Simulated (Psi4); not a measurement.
C4H5, doublet, at a GFN2-xTB geometry. Base run: Psi4 with R2SCAN/aug-cc-pVDZ.

The Psi4 input:
```
memory 2 GB

molecule {
0 2
  C    -0.01104778    1.15299217    0.29268087
  C     0.00606920   -1.07161673    0.36284337
  C     0.77792320    0.05175663   -0.24703001
  C    -0.77530873    0.03948149   -0.25730269
  H    -0.01656875    2.16285392   -0.07926104
  H    -0.00045853   -1.14950133    1.44290558
  H     0.01698984   -2.03272552   -0.13990186
  H     1.48440418    0.00352078   -1.05567554
  H    -1.47018212   -0.01982922   -1.07521641
}

set basis aug-cc-pvdz
set reference uks

energy('r2scan')
print_variables()
```

The base run was repeated with changes; each row names its change, and settings that it needs were set with it.

| change | ΔE vs base (mEh) | basis functions | orbitals kept | dipole (D) | SCF cycles |
|---|---|---|---|---|---|
| base | 0.000 | 137 | 137 | 1.62 | 10 |
| s_tolerance = 1e-5 (with s_orthogonalization canonical) | 0.000 | 137 | 137 | 1.62 | 10 |
| s_tolerance = 1e-3 (with s_orthogonalization canonical) | 3.643 | 137 | 125 | 1.63 | 10 |
| s_orthogonalization = partialcholesky | 0.000 | 137 | 137 | 1.62 | 10 |
| s_tolerance = 1e-6 (with s_orthogonalization canonical) | 0.000 | 137 | 137 | 1.62 | 10 |
| s_tolerance = 1e-2 (with s_orthogonalization canonical) | 6.872 | 137 | 114 | 1.61 | 10 |
| puream = off | -0.905 | 145 | 145 | 1.62 | 10 |
| s_tolerance = 1e-4 (with s_orthogonalization canonical) | 0.056 | 137 | 136 | 1.62 | 10 |
| s_orthogonalization = symmetric | 0.000 | 137 | 137 | 1.62 | 10 |

Open shells are given as the SCF converged; they aren't shown to be the lowest states, and a large step between rows can be another state.
